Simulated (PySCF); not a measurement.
Members of one series of related molecules.

All values: PBE0/pcSseg-1 (PySCF) at GFN2-xTB geometries, gas phase, one conformer each.

Task: Rank by the highest Hirshfeld charge on any atom, lowest value first.
A. `O[Si@@]([SiH3])(O[SiH3])[SiH2][SiH3]`
B. `O[Si@@]([SiH3])(C[SiH3])O[SiH3]`
C. `O[Si@]1([SiH3])O[SiH2][SiH2][SiH2]1`
D. `O[Si@@]([SiH3])([SiH2][SiH3])S[SiH3]`

Result: D (+0.291 e), C (+0.322 e), A (+0.385 e), B (+0.412 e).

Task: Rank by HOMO energy, highest first.
A. `O[Si@@]([SiH3])(C[SiH3])O[SiH3]`
B. `O[Si@@]1([SiH3])O[SiH2][Si@@H]1[SiH3]`
C. `CO[Si@](O)([SiH3])[SiH2][SiH3]`
D. `O[Si@](O[SiH3])([SiH2]S[SiH3])[SiH3]`

Result: D (-7.16 eV), B (-7.31 eV), C (-7.55 eV), A (-7.78 eV).

All values together:

```csv
SMILES,change,formula,μ (D),HOMO (eV),LUMO (eV),lowest IAO charge (e),highest IAO charge (e),lowest Hirshfeld charge (e),highest Hirshfeld charge (e)
O[Si@@]([SiH3])(O[SiH3])[SiH2][SiH3],parent,H12O2Si5,1.14,-7.46,-1.10,-0.894 (O),+0.972 (Si),-0.314 (O),+0.385 (Si)
CO[Si@](O)([SiH3])[SiH2][SiH3],Si replaced by C,CH12O2Si4,1.58,-7.55,-0.96,-0.790 (O),+0.948 (Si),-0.311 (O),+0.323 (Si)
O[Si@@]([SiH3])(C[SiH3])O[SiH3],Si replaced by C,CH12O2Si4,1.38,-7.78,-0.03,-0.890 (O),+1.207 (Si),-0.309 (O),+0.412 (Si)
O[Si@]([SiH3])(O[SiH3])[SiH2]S[SiH3],S inserted into a Si-Si bond,H12O2SSi5,1.41,-7.16,-1.09,-0.888 (O),+0.985 (Si),-0.308 (O),+0.389 (Si)
O[Si@@]([SiH3])([SiH2][SiH3])S[SiH3],O replaced by S,H12OSSi5,0.66,-7.05,-1.29,-0.792 (O),+0.696 (Si),-0.308 (O),+0.291 (Si)
C[SiH2][Si@@](O)([SiH3])O[SiH3],Si replaced by C,CH12O2Si4,1.14,-7.33,-0.82,-0.891 (O),+0.958 (Si),-0.313 (O),+0.387 (Si)
O[Si@]1([SiH3])O[SiH2][SiH2][SiH2]1,ring closed by a new Si-Si bond,H10O2Si5,0.84,-7.39,-1.09,-0.892 (O),+0.943 (Si),-0.319 (O),+0.322 (Si)
O[Si](O)([SiH3])[SiH2][SiH3],terminal Si group replaced by H,H10O2Si4,1.61,-7.35,-1.04,-0.799 (O),+0.995 (Si),-0.316 (O),+0.330 (Si)
O[SiH2][Si@]([SiH3])(O[SiH3])[SiH2][SiH3],SiH2 inserted into a O-Si bond,H14O2Si6,1.30,-7.39,-1.60,-0.898 (O),+0.886 (Si),-0.316 (O),+0.383 (Si)
O[Si@@]1([SiH3])O[SiH2][Si@@H]1[SiH3],ring closed by a new Si-Si bond,H10O2Si5,1.61,-7.31,-1.15,-0.910 (O),+0.964 (Si),-0.334 (O),+0.328 (Si)
```

Conformers: `[OH:1][Si@@:2]([SiH3:3])([O:4][SiH3:5])[SiH2:6][SiH3:7]` with H–O1–Si2–Si3 -155°, O1–Si2–O4–Si5 -108°, O1–Si2–Si6–Si7 -67°; `[CH3:1][O:2][Si@:3]([OH:4])([SiH3:5])[SiH2:6][SiH3:7]` with C1–O2–Si3–O4 62°, O2–Si3–O4–H 56°, O2–Si3–Si6–Si7 -29°; `[OH:1][Si@@:2]([SiH3:3])([CH2:4][SiH3:5])[O:6][SiH3:7]` with H–O1–Si2–Si3 166°, O1–Si2–C4–Si5 56°, O1–Si2–O6–Si7 -177°; `[OH:1][Si@:2]([SiH3:3])([O:4][SiH3:5])[SiH2:6][S:7][SiH3:8]` with H–O1–Si2–Si3 66°, O1–Si2–O4–Si5 -167°, O1–Si2–Si6–S7 -171°, Si2–Si6–S7–Si8 171°; `[OH:1][Si@@:2]([SiH3:3])([SiH2:4][SiH3:5])[S:6][SiH3:7]` with H–O1–Si2–Si3 84°, O1–Si2–Si4–Si5 61°, O1–Si2–S6–Si7 -175°; `[CH3:1][SiH2:2][Si@@:3]([OH:4])([SiH3:5])[O:6][SiH3:7]` with C1–Si2–Si3–O4 -70°, Si2–Si3–O4–H -67°, Si2–Si3–O6–Si7 -76°; `[OH:1][Si@:2]1([SiH3:3])[O:4][SiH2:5][SiH2:6][SiH2:7]1` with H–O1–Si2–Si3 64°; `[OH:1][Si:2]([OH:3])([SiH3:4])[SiH2:5][SiH3:6]` with H–O1–Si2–O3 178°, O1–Si2–O3–H 34°, O1–Si2–Si5–Si6 73°; `[OH:1][SiH2:2][Si@:3]([SiH3:4])([O:5][SiH3:6])[SiH2:7][SiH3:8]` with H–O1–Si2–Si3 70°, O1–Si2–Si3–Si4 -72°, Si2–Si3–O5–Si6 147°, Si2–Si3–Si7–Si8 78°; `[OH:1][Si@@:2]1([SiH3:3])[O:4][SiH2:5][Si@@H:6]1[SiH3:7]` with H–O1–Si2–Si3 -149°.

Task: Give the shifts from the parent, `O[Si@@]([SiH3])(O[SiH3])[SiH2][SiH3]`.

Result: 
| SMILES | change in μ (D) | change in HOMO (eV) | change in LUMO (eV) |
| --- | --- | --- | --- |
| CO[Si@](O)([SiH3])[SiH2][SiH3] | +0.44 | -0.09 | +0.14 |
| O[Si@@]([SiH3])(C[SiH3])O[SiH3] | +0.24 | -0.32 | +1.07 |
| O[Si@]([SiH3])(O[SiH3])[SiH2]S[SiH3] | +0.27 | +0.30 | +0.01 |
| O[Si@@]([SiH3])([SiH2][SiH3])S[SiH3] | -0.48 | +0.41 | -0.19 |
| C[SiH2][Si@@](O)([SiH3])O[SiH3] | 0.00 | +0.13 | +0.28 |
| O[Si@]1([SiH3])O[SiH2][SiH2][SiH2]1 | -0.30 | +0.07 | +0.01 |
| O[Si](O)([SiH3])[SiH2][SiH3] | +0.47 | +0.11 | +0.06 |
| O[SiH2][Si@]([SiH3])(O[SiH3])[SiH2][SiH3] | +0.16 | +0.07 | -0.50 |
| O[Si@@]1([SiH3])O[SiH2][Si@@H]1[SiH3] | +0.47 | +0.15 | -0.05 |

Time and hardware: 10 timed runs behind this (PBE0/pcSseg-1 NMR shielding; inputs of 16 to 22 atoms) took 26 to 57 s of wall time each (median 36 s), on one thread of Arm Neoverse V2 or Intel Xeon 6975P-C. The hosts were shared with other jobs.
